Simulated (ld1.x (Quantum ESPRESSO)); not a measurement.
# Before and after: ultrasoft potential for astatine

| Quantity | Value |
| --- | --- |
| Element | astatine |
| Generator | ld1.x (Quantum ESPRESSO) 7.5 |
| Type | ultrasoft |
| Functional | LDA (PZ) |
| Relativity | scalar-relativistic |
| Frozen core | [Xe] 4f14 |
| Valence charge | 17 |
| Reference configuration | 5d10 6s2 6p5 |
| Partial waves | 6s (bound): rcut 1.35, rcutus 1.75 bohr; 6s channel at -0.9 Ry: rcut 1.35, rcutus 1.75 bohr; 6p (bound): rcut 1.60, rcutus 2.15 bohr; 6p channel at -0.05 Ry: rcut 1.60, rcutus 2.15 bohr; 5d (bound): rcut 1.15, rcutus 1.25 bohr; 5d channel at -1.9 Ry: rcut 1.15, rcutus 1.25 bohr |
| Local potential | all-electron potential smoothed inside 1.25 bohr (lloc = -1) |
| Core correction | a·sin(br)/r model core inside 0.95 bohr |
| Augmentation charge | PSQ, inside the norm-conserving radii |

Change: local potential all-electron potential smoothed inside 2.02 bohr (lloc = -1).

Cutoffs: the cutoffs (Ry, on a coarse ladder) from which the occupation-weighted sum of valence levels, in a spherical-Bessel basis at the reference potential, stays within 10 and 1 mRy of its value at 400 Ry; they do not see the model core or the augmentation charge, which bear on the density cutoff. Errors are all-electron minus pseudo energies relative to the spin-unpolarised reference configuration.

Problem. How do hardness, ghosts and transferability respond?

Solution. The potential gets neither clearly harder nor softer (80 Ry and 160 Ry → 90 Ry and 160 Ry); the bound ghost in p, s disappears; the errors of the 9 common tests hardly move; the range in which the s phases agree narrows (upper end 3.8 → 0.5). A state that the projectors do not describe sees the local part alone, so a deeper or shallower local part can create or remove a ghost.

```csv
quantity,base,changed
"cutoff, loose",80 Ry,90 Ry
"cutoff, tight",160 Ry,160 Ry
bound ghosts,"s, p",none
"error for 5d10 6s2 6p4, meV [ΔE 10.69 eV]",-6.5,-6.2
"error for 5d10 6s2 6p3, meV [ΔE 29.65 eV]",-25,-23
"error for 5d10 6s2 6p2, meV [ΔE 57.61 eV]",-69,-62
"error for 5d9 6s2 6p6, meV [ΔE 34.70 eV]",-24,-23
"error for 5d10 6s2 6p5.3, meV [ΔE -1.73 eV]",+0.9,+0.8
"error for 5d9 6s2 6p5, meV [ΔE 46.50 eV]",-38,-35
"error for 5d10 6s1 6p6, meV [ΔE 12.98 eV]",-11,-10
"error for 5d10 6s2 6p5 (spin-polarised), meV [ΔE -0.11 eV]",+2.2,+2.2
"error for 5d10 6s2 6p4 (spin-polarised), meV [ΔE 10.18 eV]",+4.8,+5.5
s: phases at 2.34 bohr within 0.05 rad from the reference energy up to (Ry; the scan ends near 5),3.8,0.5
p: phases at 2.34 bohr within 0.05 rad from the reference energy up to (Ry; the scan ends near 5),to the end of the scan,4.3
d: phases at 2.34 bohr within 0.05 rad from the reference energy up to (Ry; the scan ends near 5),to the end of the scan,to the end of the scan
lowest overlap eigenvalue by channel,"s 0.37, p 0.36, d 0.81","s 0.44, p 0.48, d 0.92"
```

 A true bound ghost makes a file unfit for plane-wave use even where its test errors are small: the radial tests pick states by their node count and pass the ghost by.

Two timed runs behind this took 2.5 s of wall time each, on one thread (processor not recorded).
